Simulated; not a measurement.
Ideal-gas functions of `C1=[N][Zn][O]1` at 500 K and 1 bar, from a frequency run at PBE0-D4/def2-TZVP.

Molar mass 108.42 g/mol, point group Cs (symmetry number 1), electronic degeneracy 1, moments of inertia 40.44, 91.714, 132.154 u Å². Harmonic wavenumbers (cm⁻¹, unscaled): 299, 406, 412, 809, 947, 1161, 1210, 1527, 3003.

Use S(trans) = R[1.5 ln M + 2.5 ln T − 1.1517]; rotational temperatures θ = 24.2544 K / I; S(rot) = R[ln(√π/σ · √(T³/θAθBθC)) + 1.5]; for each mode x = 1.438777 ν̃/T, S = R[x/(eˣ − 1) − ln(1 − e⁻ˣ)] and H = RT x/(eˣ − 1); 1 cm⁻¹ = 0.0119627 kJ/mol; R = 8.31446 J/(mol·K).

Task: By hand: the entropy, in J/(mol·K).

Result: Translation 178.0. Rotation: θ = 0.5998, 0.2645, 0.1835 K, giving 109.4. Vibration, mode by mode: 9.82, 7.48, 7.37, 2.94, 2.15, 1.32, 1.18, 0.56, 0.01, in all 32.8. Electronic 0.0. Sum 320.2 J/(mol·K).

Task: By hand: H − E and G − E in kJ/mol, counted from the electronic energy.

Result: Zero-point energy ½ × 9774 × 0.0119627 = 58.5; thermal vibration 10.0; translation, rotation and pV give 4 RT = 16.6. H − E = 85.1 kJ/mol, and G − E = 85.1 − 500 × 320.2/1000 = -75.0 kJ/mol.

Vibration gives 10 % of the entropy.

Wall times of runs on this molecule (5 atoms): PBE0-D4/def2-TZVP relaxation, 25 s; PBE0-D4/def2-TZVP vibrational analysis, 58 s. They ran on 2 threads of AMD EPYC 7R43. The hosts were shared, so the times are rough. The program was a development build.
